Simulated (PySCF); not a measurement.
Species: Hg(vinyl)2, C4H6Hg (singlet state).
Structure used (PBE0-D3(BJ)/def2-SVP), in Å, numbered top down from 1:
```xyz
11
C4H6Hg angstrom
Hg    -0.2963   -0.0698    0.0017
C     -0.2808   -0.0636    2.0796
C      0.4822   -0.8611    2.8365
H     -0.9457    0.6392    2.6005
H      1.1779   -1.5945    2.4123
H      0.4502   -0.8219    3.9332
C     -0.3102   -0.0737   -2.0763
C      0.0163    0.9762   -2.8394
H     -0.6106   -0.9966   -2.5914
H      0.3294    1.9399   -2.4209
H     -0.0125    0.9260   -3.9358
```

Method: PBE0-D3(BJ)/def2-SVP geometry optimisation, gas phase, def2 core potentials past Kr (PySCF 2.14.0).

**Question.** Which atoms are bound to Hg1, and at what distances?

**Answer.** 2 atoms: C2 2.078 Å, C7 2.078 Å. The nearest atom not counted as bound is H4, at 2.77 Å (others tie with it).

**Question.** What is the shape at Hg1?

**Answer.** Linear: angle 179.9°.

**Question.** What are the other bond lengths?

**Answer.** C2–C3, C7–C8 1.338 Å; C2–H4, C7–H9 1.099 Å; C3–H5, C8–H10 1.096 Å; C3–H6 1.098 Å; C8–H11 1.098 Å.

**Question.** Give some angles away from the centre.

**Answer.** Hg1–C2–C3 124.6°.

**Question.** What are the rotational constants (commonest isotopes, rigid rotor)?

**Answer.** A = 20928, B = 1328, C = 1313 MHz: a near-prolate asymmetric top.

Point group: C2 (tolerance 0.08 Å). Charge 0, singlet. No frequency check.

Run time: the PBE0-D3(BJ)/def2-SVP geometry optimisation behind this (11 atoms in its input) took 22 s (wall time) on one thread (processor not recorded).
